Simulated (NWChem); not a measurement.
|  | SMILES | formula | geometry optimised at |
|---|---|---|---|
| A | [NH2][Zn][I] | ZnNH2I | PBE0/def2-SVP |
| B | N[Se]I | NH2SeI | PBE0/def2-SVP |
| C | N[Te]I | NH2TeI | PBE0/def2-SVP |
| D | C[S][Mg][F] | CH3FMgS | PBE0/def2-SVP |

Task: Rank by vertical ionisation energy (ΔSCF), lowest first, as NWChem gives it at PBE/def2-SVP; def2 core potentials past Kr. Flexible species stand in one conformer each, which need not be the lowest.

Result: C (7.96 eV), B (8.29 eV), A (8.62 eV), D (8.99 eV)
